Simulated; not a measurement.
Basis sets compared for trans-Hf(py)2Cl4 (C₁₀H₁₀Cl₄HfN₂). Charge 0, multiplicity 1. Geometry r2SCAN-D4/def2-SVP. The program on 2 threads of AMD EPYC 7R13 on a shared host and a share (18 GiB) of an NVIDIA H100 80GB HBM3; times are rough, and most runs start from earlier orbitals.

```xyz
27

C    -0.757   -2.380    2.046
C    -0.758   -3.623    2.670
C     0.107   -4.614    2.201
C     0.945   -4.323    1.122
C     0.889   -3.055    0.551
C    -0.912    2.358   -2.007
C    -0.974    3.601   -2.630
C    -0.112    4.613   -2.202
C     0.782    4.345   -1.164
C     0.783    3.078   -0.589
Cl   -0.105    1.084    2.174
Cl    0.109   -1.006   -2.210
Cl   -2.425   -0.133   -0.054
Cl    2.432    0.055    0.093
Hf    0.003    0.000    0.001
N     0.052   -2.103    1.006
N    -0.049    2.104   -1.005
H    -1.416   -1.571    2.374
H    -1.430   -3.805    3.512
H     0.129   -5.601    2.671
H     1.637   -5.066    0.721
H     1.524   -2.778   -0.295
H    -1.565    1.533   -2.303
H    -1.691    3.765   -3.437
H    -0.137    5.600   -2.673
H     1.475    5.105   -0.797
H     1.465    2.817    0.226
```

In the def2 sets Hf takes a core potential; there is no spin–orbit coupling. Single mean-field runs in def2-TZVP are fitted with def2-universal-jkfit. The restricted singlet is unstable towards broken spin symmetry in Hartree–Fock (as tested in another run); at PBE-D4/def2-SVP, PBE-D4/def2-TZVP, PBE0-D4/def2-SVP, PBE0-D4/def2-TZVP this wasn't settled. No other spin state of charge 0 was run. Another isomer (singlet) lies 0.06 eV lower at PBE0-D4/def2-TZVP; other spin states weren't run for this one.

Binding counts from free atoms (C triplet, Cl doublet, Hf triplet, N quartet, H doublet) in the same basis, without a counterpoise term.

```tsv
level	functions	energy (Eh)	HOMO (eV)	LUMO (eV)	binding per atom (eV)	wall time
PBE-D4/def2-SVP	322	-2383.5246	-5.93	-3.02	5.08	2.8 s
PBE0-D4/def2-SVP	322	-2383.6838	-7.31	-2.23	4.96	3.2 s
```

Question: Estimate the rows for PBE-D4/def2-TZVP (with forces), PBE0-D4/def2-TZVP.

Answer: 
```
                         level  functions  energy (Eh)  HOMO (eV)  LUMO (eV)  binding per atom (eV)  wall time
PBE-D4/def2-TZVP (with forces)        620   -2384.6898      -6.07      -3.09                   5.00        6 s
             PBE0-D4/def2-TZVP        620   -2384.8393      -7.41      -2.26                   4.89      4.2 s
```
